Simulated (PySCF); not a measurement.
# A survey of ²⁹Si NMR shifts

One computed conformer, relativity neglected, averaged over atoms made equivalent by symmetry, fast rotation or ring inversion, no solvent. Coordinates at the GFN2-xTB level; shielding tensors at PBE0/pcSseg-1 (GIAO); PySCF.

Shieldings were converted by a linear fit to measured shifts: ²⁹Si (scatter 8.9 ppm rms, 25.8 ppm with the 6 outliers that the fit left out vs TMS, solution or neat liquid). A few per cent of atoms miss by over 2 rms, more outside the fitted compound classes.

(1) Give the ²⁹Si shifts of `O=CO[SiH2]C([SiH3])[SiH3]`, `C=C1[SiH2]N(C)C[C@H]1C=O`, `CC(C)(C)[Si@H](F)[SiH2]P`, `COC(=O)C[SiH2]CCO`, `C=CP1CC[SiH]([SiH3])CC1`, `C=C[C@@H](C)[C@H](C#N)O[SiH3]`.

(2) Order these by ²⁹Si shift, lowest first.
A. CNCC1=C[SiH2]C=CO1
B. CO[SiH]1O[C@@H](C)[C@H](C)O1
C. C=C[C@@H](CC)O[SiH2]C#N

Answers

(1) 
| compound | environment | δ (ppm) |
| --- | --- | --- |
| [O:1]=[CH:2][O:3][SiH2:4][CH:5]([SiH3:6])[SiH3:7] | Si4: silicon bonded to C, O, 2 H | -20.1 |
| [O:1]=[CH:2][O:3][SiH2:4][CH:5]([SiH3:6])[SiH3:7] | Si6/7: silicon bonded to C, 3 H (×2) | -66.0 |
| C=C1[SiH2]N(C)C[C@H]1C=O | silicon bonded to C, N, 2 H, in a 5-membered ring | -37.1 |
| [CH3:1][C:2]([CH3:3])([CH3:4])[Si@H:5]([F:6])[SiH2:7][PH2:8] | Si5: silicon bonded to C, F, Si, H | 22.4 |
| [CH3:1][C:2]([CH3:3])([CH3:4])[Si@H:5]([F:6])[SiH2:7][PH2:8] | Si7: silicon bonded to P, Si, 2 H | -89.9 |
| COC(=O)C[SiH2]CCO | silicon bonded to 2 C, 2 H | -34.2 |
| [CH2:1]=[CH:2][P:3]1[CH2:4][CH2:5][SiH:6]([SiH3:7])[CH2:8][CH2:9]1 | Si6: silicon bonded to 2 C, Si, H, in a 6-membered ring | -48.1 |
| [CH2:1]=[CH:2][P:3]1[CH2:4][CH2:5][SiH:6]([SiH3:7])[CH2:8][CH2:9]1 | Si7: silicon bonded to Si, 3 H | -109.5 |
| C=C[C@@H](C)[C@H](C#N)O[SiH3] | silicon bonded to O, 3 H | -35.0 |

(2) A (-74.6 ppm, silicon bonded to 2 C, 2 H, in a 6-membered ring), C (-59.7 ppm, silicon bonded to C, O, 2 H), B (-31.9 ppm, silicon bonded to 3 O, H, in a 5-membered ring).

Run times: 9 timed runs behind this (PBE0/pcSseg-1 NMR shielding; inputs of 17 to 24 atoms) took 37 s to 3.4 min of wall time each (median 82 s), on one thread of various Arm Neoverse and Intel Xeon processors (where recorded). Some hosts were shared with other jobs.
